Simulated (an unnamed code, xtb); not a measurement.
Bond length: GFN2-xTB against PBE0 for 8 species with C–C bonds (Å; each level at its own relaxed geometries; xtb for GFN2-xTB; the unnamed code for the rest; where no basis is named, def2-TZVP; DFT functionals carry a dispersion term only where D3 is named).

```
species                                               quantity  GFN2-xTB    PBE   PBE0  GFN2-xTB − PBE0
-----------------------------------------------  -------------  --------  -----  -----  ---------------
C2H4OSi (SMILES OC1=C[SiH2]1), singlet           mean C–C bond     1.342  1.341  1.332           +0.011
C2H5ClSi (SMILES C=C([SiH3])Cl), singlet         mean C–C bond     1.322  1.337  1.326           -0.004
C3H10Si (SMILES CC[SiH2]C), singlet              mean C–C bond     1.524  1.535  1.526           -0.002
C2H7ClSi (SMILES CC[SiH2]Cl), singlet            mean C–C bond     1.527  1.535  1.526           +0.001
C2H8Ge2 (SMILES C=[CH][GeH2][GeH3]), singlet     mean C–C bond     1.323  1.338  1.328           -0.005
C2H4Ge (SMILES [CH]1=[CH][GeH2]1), singlet       mean C–C bond     1.339  1.329  1.320           +0.019
C2H11NSi2 (SMILES CC(N)([SiH3])[SiH3]), singlet  mean C–C bond     1.534  1.544  1.534           -0.001
C2H6GaN (SMILES C=[C](N)[GaH2]), singlet         mean C–C bond     1.335  1.357  1.345           -0.010
```

Over these rows GFN2-xTB lies above PBE0 in 3 and below it in 5. Mean signed difference +0.001 Å (median -0.001), mean absolute 0.007 Å. Range: -0.010 (C2H6GaN (SMILES C=[C](N)[GaH2]), singlet) to +0.019 (C2H4Ge (SMILES [CH]1=[CH][GeH2]1), singlet); nearest: C2H7ClSi (SMILES CC[SiH2]Cl), singlet; C2H11NSi2 (SMILES CC(N)([SiH3])[SiH3]), singlet.

PBE0 is itself an approximate functional, so these are differences between two approximations. How the rows were picked: each rests on the lowest structure that PBE0 found for a species, here main-group singlets alone whose bonds of this kind lie within 0.06 Å of each other, and only if it has the bonds drawn (isomer and cluster sets apart). 31 such values of this class stand on points that pass the checks (modes over 15 cm⁻¹, clear bonding, no singlet with degenerate open orbitals and, where defined, T1 under 0.022 for singlets or 0.03 for open shells and <S²> within 0.1 of the pure value); species with a large T1 in CCSD(T) are not taken. For 25 of them GFN2-xTB reaches like points (same bonds, angles within 12°, torsions within 30°, angle sums at three-coordinate atoms within 8°) that pass too; the other 6 are left out, so the spread may be understated. These 8, one a species, are a random draw from those not tabulated elsewhere. Differences are taken before rounding.

C2H4Ge (SMILES [CH]1=[CH][GeH2]1), singlet, C2H6GaN (SMILES C=[C](N)[GaH2]), singlet: The multiplicity was held at 1; other spin states were not compared, and one may lie lower.
